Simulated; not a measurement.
Consider the formal exchange of groups at a C–C bond: `CCCCCCCC#N` + `C=CCCC` → `C=CCCCCCCCC` + `CCC#N`.

Isolated molecules relaxed with PBE0-D4/def2-TZVP; ΔE leaves out vibrations. CCSD(T)/CBS is the MP2 limit (def2-TZVPP, def2-QZVPP) plus CCSD(T) − MP2 in def2-TZVPP, frozen cores. Functionals use def2-TZVPP. One conformer a species, not always the lowest.

`CCCCCCCC#N`:

```xyz
24

C    -2.314   -0.549    3.134
C    -1.017   -0.297    2.385
C    -1.165   -0.430    0.879
C     0.127   -0.182    0.120
C    -0.036   -0.309   -1.387
C     1.255   -0.171   -2.180
C     1.878    1.221   -2.061
C     3.073    1.361   -2.876
N     4.016    1.449   -3.528
H    -2.691   -1.557    2.939
H    -2.181   -0.448    4.214
H    -3.090    0.157    2.827
H    -0.248   -0.996    2.734
H    -0.643    0.706    2.623
H    -1.933    0.270    0.527
H    -1.540   -1.433    0.638
H     0.892   -0.891    0.462
H     0.501    0.816    0.378
H    -0.474   -1.288   -1.613
H    -0.763    0.433   -1.740
H     1.064   -0.379   -3.236
H     1.983   -0.916   -1.843
H     1.160    1.987   -2.372
H     2.149    1.443   -1.025
```

`C=CCCC`:

Cartesian coordinates in Å:
```
C 2.241 -0.558 -1.296
C 1.151 0.181 -1.142
C -0.113 -0.275 -0.495
C -0.480 0.550 0.735
C -1.792 0.113 1.362
H 3.134 -0.165 -1.768
H 2.277 -1.589 -0.957
H 1.160 1.211 -1.494
H -0.936 -0.206 -1.219
H -0.027 -1.332 -0.220
H -0.538 1.608 0.455
H 0.329 0.474 1.468
H -2.036 0.713 2.242
H -1.749 -0.934 1.675
H -2.620 0.210 0.654
```

`C=CCCCCCCCC`:

Z-matrix (Å, degrees):
```
C
C 1 1.492
C 1 1.530 2 115.2
H 1 1.095 2 109.2 3 -123.5
H 1 1.098 2 108.3 3 121.0
C 2 1.326 1 125.1 3 124.6
H 2 1.090 1 116.0 3 -56.1
C 3 1.527 1 114.9 2 -64.1
H 3 1.097 1 109.6 2 59.6
H 3 1.094 1 107.3 2 174.2
H 6 1.086 2 121.3 1 -0.8
H 6 1.084 2 121.8 1 179.1
C 8 1.524 3 114.4 1 86.9
H 8 1.095 3 109.0 1 -37.2
H 8 1.096 3 109.1 1 -152.2
C 13 1.531 8 114.5 3 -178.6
H 13 1.094 8 109.9 3 -55.2
H 13 1.096 8 107.4 3 59.6
C 16 1.526 13 114.8 8 95.3
H 16 1.094 13 109.1 8 -144.3
H 16 1.096 13 109.5 8 -29.4
C 19 1.524 16 116.4 13 -61.8
H 19 1.096 16 108.1 13 60.6
H 19 1.097 16 108.7 13 175.2
C 22 1.520 19 114.0 16 -64.5
H 22 1.095 19 109.6 16 59.4
H 22 1.095 19 108.3 16 174.1
H 25 1.093 22 111.3 19 -177.8
H 25 1.092 22 112.0 19 61.9
H 25 1.094 22 110.9 19 -58.0
```

`CCC#N`:

Cartesian coordinates in Å:
```
C -0.639 -0.533 -0.591
C 0.202 -0.059 0.590
C 0.962 1.143 0.283
N 1.555 2.092 0.022
H -0.009 -0.764 -1.451
H -1.191 -1.433 -0.316
H -1.356 0.233 -0.892
H 0.908 -0.835 0.899
H -0.431 0.155 1.456
```

```tsv
level	ΔE (kcal/mol)	difference from CCSD(T)/CBS
PBE0-D4	3.7	-0.2
ωB97M-V	3.3	-0.6
r2SCAN	5.1	1.2
MP2/def2-TZVPP	3.2	-0.7
CCSD/def2-TZVPP	4.3	0.4
CCSD(T)/def2-TZVPP	3.6	-0.3
HF/def2-QZVPP	9.0	5.1
MP2/def2-QZVPP	3.4	-0.5
HF/CBS(def2)	9.0	5.1
MP2/CBS(def2)	3.5	-0.4
CCSD(T)/CBS	3.9	0
```

Largest T1 diagnostic among the species: 0.012.

In def2-TZVPP, CCSD(T) changes the Hartree–Fock value by −5.3 kcal/mol (the triples alone add −0.7 kcal/mol) and MP2 changes it by −5.7 kcal/mol. The D4 term adds −3.8 kcal/mol with B3LYP and −2.5 kcal/mol with PBE0; it sums over pairs of atoms, weighted by their polarisabilities, and B3LYP, whose exchange is more repulsive, gets the larger term.

B3LYP here is the variant with VWN-RPA as its local correlation; programs differ in this.

CCSD(T)/CBS has its own doubt, a few kJ/mol and more with outer-core shells, so smaller differences from it don't rank the levels.

Wall-clock times of runs on species here (9 to 30 atoms): PBE0-D4/def2-TZVPP single point (4 runs), 1.6 to 16 s each on 2 to 5 threads, plus one NVIDIA H100 GPU for 2 of the runs; MP2/def2-QZVPP single point (4 runs), 6.5 to 32 s each on 2 to 5 threads, plus one NVIDIA H100 GPU for 3 of the runs; wB97M-V/def2-TZVPP single point (4 runs), 5.5 to 35 s each on 2 to 5 threads, plus one NVIDIA H100 GPU for 2 of the runs; PBE0-D4/def2-TZVP relaxation (4 runs), 8.5 to 63 s each on 2 to 5 threads, plus one NVIDIA H100 GPU for 3 of the runs; CCSD(T)/def2-TZVPP single point (4 runs), 6 s to 5.3 min each on 2 to 5 threads, plus one NVIDIA H100 GPU for 3 of the runs; PBE0-D4/def2-TZVP vibrational analysis, 55 s on 4 threads. They ran on AMD EPYC 7R13 or Arm Neoverse V1 (where recorded). Some hosts and some GPUs were shared, so the times are rough. The program was a development build.
